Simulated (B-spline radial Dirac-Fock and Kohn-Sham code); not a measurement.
## The Bk atom: differential elastic cross section for electrons at 143 keV

Level of theory: relativistic (Dirac) partial waves in the static field of the Dirac-Fock atom with Furness-McCarthy exchange, without polarisation or absorption potentials; a radial atomic solver.

```csv
θ (°),dσ/dΩ (a₀²/sr),Sherman function
0,1450,0.000
0.5,533,0.000
1,184,0.000
2,35.7,0.000
4,4.52,0.000
8,0.482,0.000
12,0.124,0.001
16,0.0451,0.003
24,0.0105,0.017
32,0.00378,0.040
45,0.00122,0.058
60,0.000542,-0.010
75,0.000316,-0.158
90,0.000210,-0.332
105,0.000152,-0.481
120,0.000118,-0.567
135,9.66e-05,-0.559
150,8.39e-05,-0.448
165,7.72e-05,-0.249
180,7.52e-05,0.000
```

Question: What integrated cross sections go with this distribution?

Answer: The total elastic cross section is 0.891 a₀², the first transport cross section 0.00438 a₀² and the second, weighted with (3/2) sin²θ, 0.00939 a₀². The mean deflection is ⟨1 − cos θ⟩ = 0.00491, and 0.089 % of the collisions scatter beyond 90°.

Phase shifts modulo π (rad) for κ = −1 to −5: -1.558, 0.265, -0.348, -0.739, -1.020.

Values without a named source are computed, but for edge energies of neutral atoms, which are taken from tables.
